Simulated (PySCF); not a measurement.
Choosing a molecule for a target property.

All species are isolated and taken at one optimised geometry, non-relativistic unless stated; the electronic structure was computed with PySCF and density fitting.

The conformers computed, where there is a choice (atom-mapped SMILES and torsion angles):
- `[CH3:1][CH2:2][c:3]1[cH:4][cH:5][s:6][cH:7]1`: C1–C2–C3–C4 74°
- `[CH3:1][CH2:2][c:3]1[cH:4][cH:5][cH:6][s:7]1`: C1–C2–C3–C4 107°
- `[CH3:1][CH2:2][C:3]([CH3:4])=[S:5]`: C1–C2–C3–C4 67°
- `[O:1]=[CH:2][CH2:3][c:4]1[cH:5][cH:6][cH:7][cH:8][cH:9]1`: O1–C2–C3–C4 -125°, C2–C3–C4–C5 -99°

The conformers of `C1CC2CCC1CC2` aren't listed.

Problem. Wanted: smallest rotational constant below 1.8 GHz (PBE0-D3(BJ)/def2-SVP) and HOMO–LUMO gap below 8.6 eV (CAM-B3LYP/def2-SVPD), at PBE0-D3(BJ)/def2-SVP geometries. Which candidate meets both?
A. `F[C@@H](Cl)Br`
B. `CCc1cccs1`
C. `CCC(C)=S`
D. `CCC1=CSC=C1`

Solution. B. Computed values:
```
      species  smallest rotational constant  HOMO–LUMO gap
  CCC1=CSC=C1                     1.218 GHz        8.69 eV
    CCc1cccs1                     1.354 GHz        8.48 eV
F[C@@H](Cl)Br                     1.592 GHz        9.91 eV
     CCC(C)=S                     2.091 GHz        6.79 eV
```

Problem. Wanted: static isotropic polarisability between 60 au and 89 au (CAM-B3LYP/def2-SVPD) and electronic spatial extent ⟨r²⟩ about the centre of nuclear charge above 900 bohr² (CAM-B3LYP/def2-SVPD), at PBE0-D3(BJ)/def2-SVP geometries. Which candidate meets both?
A. `F[C@H]1CSBS1`
B. `F[C@@H](Cl)Br`
C. `F[SiH](F)F`
D. `CCC1=CSC=C1`
E. `O=CCc1ccccc1`
F. `BrC1=CC=CC=C1`

Solution. D. Computed values:
```
      species  static isotropic polarisability  electronic spatial extent ⟨r²⟩ about the centre of nuclear charge
   F[SiH](F)F                          24.5 au                                                          302 bohr²
F[C@@H](Cl)Br                          50.6 au                                                          640 bohr²
 F[C@H]1CSBS1                          75.0 au                                                          741 bohr²
  CCC1=CSC=C1                          87.5 au                                                         1005 bohr²
BrC1=CC=CC=C1                          89.6 au                                                         1225 bohr²
 O=CCc1ccccc1                          94.3 au                                                         1334 bohr²
```

Problem. Wanted: vertical ionisation energy between 9.4 eV and 9.8 eV (ΔSCF CAM-B3LYP/def2-SVPD) and HOMO energy below -8.6 eV (CAM-B3LYP/def2-SVPD), at PBE0-D3(BJ)/def2-SVP geometries. Which candidate meets both?
A. `F[C@H]1CSBS1`
B. `CCc1cccs1`
C. `Br[C@@H](F)Cl`
D. `C1CC2CCC1CC2`
E. `CCc1ccsc1`
F. `O=CCC1=CC=CC=C1`
G. `F[SiH](F)F`

Solution. A. Computed values:
| species | vertical ionisation energy | HOMO energy |
| --- | --- | --- |
| CCc1cccs1 | 8.48 eV | -7.82 eV |
| CCc1ccsc1 | 8.64 eV | -7.96 eV |
| O=CCC1=CC=CC=C1 | 9.17 eV | -8.49 eV |
| F[C@H]1CSBS1 | 9.55 eV | -8.69 eV |
| C1CC2CCC1CC2 | 10.00 eV | -9.32 eV |
| Br[C@@H](F)Cl | 11.25 eV | -10.05 eV |
| F[SiH](F)F | 14.48 eV | -12.96 eV |

Problem. Wanted: lowest singlet excitation below 4 eV (TDDFT CAM-B3LYP/def2-SVPD) and lowest triplet excitation (Tamm–Dancoff) below 3.7 eV (TDA CAM-B3LYP/def2-SVPD), at PBE0-D3(BJ)/def2-SVP geometries. Which candidate meets both?
A. `F[C@@H](Cl)Br`
B. `CCc1cccs1`
C. `Brc1ccccc1`
D. `C12CCC(CC2)CC1`
E. `CCc1ccsc1`
F. `C(C)C(C)=S`
G. `F[SiH](F)F`

Solution. F. Computed values:
```
       species  lowest singlet excitation  lowest triplet excitation (Tamm–Dancoff)
    C(C)C(C)=S                    2.55 eV                                   2.09 eV
    Brc1ccccc1                    5.30 eV                                   3.98 eV
     CCc1cccs1                    5.58 eV                                   3.65 eV
     CCc1ccsc1                    5.72 eV                                   3.78 eV
 F[C@@H](Cl)Br                    5.94 eV                                   5.23 eV
C12CCC(CC2)CC1                    7.75 eV                                   7.57 eV
    F[SiH](F)F                   10.66 eV                                   9.67 eV
```

Wall-clock times: PBE0-D3(BJ)/def2-SVP geometry optimisation (4 runs, 5 to 15 atoms), 25 to 48 s each; TDDFT CAM-B3LYP/def2-SVPD (9 runs, 5 to 22 atoms), 13 s to 5.6 min each. They ran on one thread of Intel Xeon Platinum 8259CL (where recorded). This isn't a like-for-like benchmark. Some hosts were shared with other jobs.
